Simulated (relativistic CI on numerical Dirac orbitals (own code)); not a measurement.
# Pa29+: sensitivity of the levels to the model

Base calculation: Dirac-Coulomb-Breit CI, orbitals from a KLI potential per configuration, model QED, unscaled Slater integrals.

Configuration list (outside the closed core [Kr] 4d10): 4f¹⁴5s², 4f¹⁴5s5p, 4f¹⁴5s5d, 4f¹⁴5s5f, 4f¹³5s²5p, 4f¹⁴5p5d, 4f¹⁴5s5g, 4f¹³5s²5d, 4f¹⁴5s6s, 4f¹⁴5p5g, 4f¹⁴5s6p, 4f¹⁴5d5f, 4f¹³5s²5f, 4f¹⁴5s6d, 4f¹³5s²6s, 4f¹³5s²6p, 4f¹⁴5p², 4f¹³5p³, 4f¹³5p²5d, 4f¹⁴5d², 4f¹³5p5d², 4f¹³5d³, 4f¹⁴5f², 4f¹³5p5f², 4f¹³5d5f², 4f¹⁴5p5f, 4f¹³5p²5f, 4f¹³5p5d5f, 4f¹⁴5g², 4f¹³5p5g², 4f¹³5d5g², 4f¹⁴5d5g, 4f¹³5p5d5g, 4f¹³5d²5g. Double excitations out of closed p, d and f shells are left out; levels of such configurations are missing from the list, as are those of other unlisted configurations, and high levels can miss mixing partners. These lack a partner that the ground configuration has and come out too high: 4f¹³5s²6s, 4f¹³5s²6p, 4f¹³5s²5f.

Variants: (1) one mean potential for all configurations. Shifts of the energy above 4f¹⁴5s² ¹S0, in cm⁻¹, for the lowest level and the first level of each name with at least 55 % of one term (blank where a level changes its place among those of its configuration and J or its character, or is not in the variant):

```csv
Level,Base,Δ(1)
4f¹⁴5s² ¹S0,0,0
4f¹⁴5s5p ³P°0,467846,-57
4f¹⁴5s5p ³P°1,506233,-51
4f¹⁴5s5p ³P°2,1008872,-52
4f¹⁴5p² ³P0,1065498,+136
4f¹⁴5s5p ¹P°1,1094690,-20
4f¹³5s²5p ³D3,1538507,+12167
4f¹⁴5p² ³P1,1569041,+245
4f¹⁴5p² ¹D2,1577254,+210
4f¹³5s²5p ³G3,1622877,+13243
4f¹⁴5s5d ³D1,1868089,+21
4f¹⁴5s5d ³D2,1883850,+42
4f¹⁴5s5d ³D3,1967554,+65
4f¹⁴5s5d ¹D2,1993876,+189
4f¹³5s²5p ³G5,2077170,+14280
4f¹³5s²5p ³F4,2101783,+14467
4f¹³5s²5p ³D1,2151746,+15266
4f¹⁴5p² ¹S0,2165306,+331
4f¹⁴5p5d ³F°2,2369002,-454
4f¹⁴5p5d ³F°3,2511986,-344
4f¹³5s²5d ³P°2,2932843,+14727
4f¹⁴5p5d ³P°0,2953779,-184
```

At this charge energies of transitions that change n are usually good to better than 1 %, and those within a shell (Δn = 0) to a few per cent.

Ionisation energy from the two ground configurations alone: base 995.089 eV. The NIST ASD value (theoretical) is 1020 eV. The gap of more than 2 % comes from missing correlation, or from a tabulated value that is itself an estimate.

LS names give the leading component of a level, which can be under half, so a name can repeat, a term be missing and a line seem to break the LS rules.

Run times: of two timed runs behind this, the shorter took 19 s of wall time and the longer 23 s, on one thread of AMD EPYC 7R43 (Zen 3). The hosts were shared, so the times are rough.
